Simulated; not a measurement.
The gradient vanishes at this geometry of SiH2F2.

```xyz
5

Si     0.0464     0.0000     0.0328
H     -0.0245     0.0000     1.5158
H      1.4209     0.0000    -0.5283
F     -0.7215     1.3001    -0.5101
F     -0.7215    -1.3001    -0.5101
```
Charge 0, spin multiplicity 1.

**Question.** A frequency calculation with PBE/def2-TZVP, restricted follows. What does it show?

**Answer.** Minimum. Modes (cm⁻¹): 302, 683, 702, 829, 863, 944, 946, 2215, 2230.
